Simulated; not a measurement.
Input (B3LYP-D3(BJ)/def2-TZVP) for triplet SnO, an excited state (the molecule's ground state is a singlet):

Input:
```yaml
crystal:
  periodic: [false, false, false]
  atoms:
    - {symbol: Sn, position_ang: [0.96584060, 0.01359556, -0.02798354]}
    - {symbol: O, position_ang: [-0.94932821, 0.02250570, -0.01223455]}
basis:
  gaussian:
    orbitals: def2-TZVP
hamiltonian:
  xc: b3lyp
  dispersion: d3bj
magnetization: {spin_polarized: true, initial_magnetization: 2}
relax: {f_tol: 0.002, max_steps: 150}
```

Output:

```
WARN dft: RAYON_NUM_THREADS=1 ignored (pool sized by the plan → 1); use --threads N
Functional definition: B3LYP
integrals: 0.02 GiB planned
583 factors; their error is unknown
mean field: 0.24 GiB planned
mean field evaluation 1: about -7867.7327 eV, gradient 5.0e1 eV
mean field evaluation 2: about -7689.3992 eV, gradient 1.4e2 eV
mean field evaluation 4: about -7877.9896 eV, gradient 8.6e0 eV
mean field evaluation 8: about -7878.2158 eV, gradient 9.3e-2 eV
mean field evaluation 16: about -7878.2871 eV, gradient 4.0e-5 eV
mean field evaluation 32: about -7878.6097 eV, gradient 6.9e-4 eV
mean field evaluation 64: about -7878.5185 eV, gradient 4.3e-1 eV
mean field -7878.60969674 eV, -289.5335660419 hartree, gradient 6.0e-6 eV, S^2 2.006966; 7 other end points of the search recorded, 0 dependent functions left out
the calculation of the forces begins
reference -7878.60987891 eV, -289.5335727362 hartree; 16, 14 occupied and 65, 67 virtual orbitals, 583 factors
relax step   1: F+E_penalty+E_count = -7878.65036424 eV  Δ(F+E_penalty+E_count) = +0.000e0 eV  max|allowed force component| = 3.185e0 eV/Å  Δτ_max = 0.0000 Å  (265 SCF iters, accepted)
these checks for a lower state are left out or cut short: starts, cluster_reference, orbital_swaps, neighbouring_geometries, increment
integrals: 0.02 GiB planned
583 factors; their error is unknown
mean field: 0.24 GiB planned
mean field -7878.80858857 eV, -289.5408751816 hartree, gradient 1.5e-5 eV, S^2 2.007720; 0 other end points of the search recorded, 0 dependent functions left out
the calculation of the forces begins
reference -7878.80877141 eV, -289.5408819010 hartree; 16, 14 occupied and 65, 67 virtual orbitals, 583 factors
relax step   2: F+E_penalty+E_count = -7878.84913766 eV  Δ(F+E_penalty+E_count) = -1.988e-1 eV  max|allowed force component| = 5.859e-1 eV/Å  Δτ_max = 0.0560 Å  (42 SCF iters, accepted)
these checks for a lower state are left out or cut short: starts, cluster_reference, orbital_swaps, neighbouring_geometries, increment
integrals: 0.02 GiB planned
583 factors; their error is unknown
mean field: 0.24 GiB planned
mean field -7878.81870898 eV, -289.5412470999 hartree, gradient 2.4e-5 eV, S^2 2.007997; 0 other end points of the search recorded, 0 dependent functions left out
the calculation of the forces begins
reference -7878.81889207 eV, -289.5412538282 hartree; 16, 14 occupied and 65, 67 virtual orbitals, 583 factors
relax step   3: F+E_penalty+E_count = -7878.85922104 eV  Δ(F+E_penalty+E_count) = -1.008e-2 eV  max|allowed force component| = 5.358e-2 eV/Å  Δτ_max = 0.0161 Å  (56 SCF iters, accepted)
these checks for a lower state are left out or cut short: starts, cluster_reference, orbital_swaps, neighbouring_geometries, increment
integrals: 0.02 GiB planned
583 factors; their error is unknown
mean field: 0.24 GiB planned
mean field evaluation 96: about -7878.8188 eV, gradient 2.3e-5 eV
mean field -7878.81880742 eV, -289.5412507176 hartree, gradient 2.3e-5 eV, S^2 2.008030; 0 other end points of the search recorded, 0 dependent functions left out
the calculation of the forces begins
reference -7878.81899054 eV, -289.5412574470 hartree; 16, 14 occupied and 65, 67 virtual orbitals, 583 factors
relax step   4: F+E_penalty+E_count = -7878.85931533 eV  Δ(F+E_penalty+E_count) = -9.428e-5 eV  max|allowed force component| = 8.798e-4 eV/Å  Δτ_max = 0.0018 Å  (57 SCF iters, accepted)
integrals: 0.02 GiB planned
583 factors; their error is unknown
mean field: 0.24 GiB planned
mean field evaluation 128: about -7878.5627 eV, gradient 2.0e0 eV
mean field -7878.81880742 eV, -289.5412507176 hartree, gradient 2.4e-5 eV, S^2 2.008030; 8 other end points of the search recorded, 0 dependent functions left out
the calculation of the forces begins
reference -7878.81899054 eV, -289.5412574470 hartree; 16, 14 occupied and 65, 67 virtual orbitals, 583 factors
Total energy: -7878.85949844 eV, -289.5427460849 hartree
Atom 0 at     1.039696     0.013252    -0.028591 Å, force    -0.000880     0.000004     0.000007 eV/Å
Atom 1 at    -1.023184     0.022849    -0.011627 Å, force     0.000880    -0.000004    -0.000007 eV/Å
Dipole moment:     0.505090    -0.002350    -0.004154 e Å
```
